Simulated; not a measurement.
Relaxation path of Si(Me)2 (intended: SMILES C[Si]C) (torsions set: C2-Si1-C6-H7 = 120 deg, C6-Si1-C2-H3 = 60 deg). Calculation: PBE0/def2-TZVP, restricted as run.

```xyz
9

Si     0.0427    -0.0073     1.2632
C      0.6055     1.3514     0.0133
H     -0.2388     1.6768    -0.5934
H      1.3981     1.0340    -0.6671
H      0.9616     2.2316     0.5468
C     -0.5949    -1.3563     0.0441
H     -0.0328    -2.2818     0.1728
H     -0.4981    -1.0575    -1.0017
H     -1.6433    -1.5910     0.2221
```
Charge 0, spin multiplicity 1.

Energy above the end point at the optimiser's evaluations (trial steps that it rejected included):

```
evaluation | kcal/mol
        1 | ############################## 1.52
        2 | ############ 0.62
        3 | ######### 0.45
        4 | ######## 0.42
        5 | ######## 0.42
        6 | ######## 0.42
        7 | ######## 0.42
        8 | ######## 0.41
        9 | ######## 0.41
       10 | ######## 0.38
       11 | ##### 0.28
       12 | # 0.07
       13 | ## 0.09
       14 | # 0.05
       15 | # 0.04
       16 |  0.00
       17 |  0.00
       18 |  0.00
```

Distances along the way (Å):

```tsv
evaluation	Si1–C2	Si1–C6	C2–H3
1	1.93	1.93	1.09
4	1.90	1.90	1.10
7	1.90	1.90	1.10
11	1.90	1.91	1.10
14	1.90	1.90	1.10
18	1.90	1.90	1.10
```

Outcome: the intended bonds are there; minimum (C2).
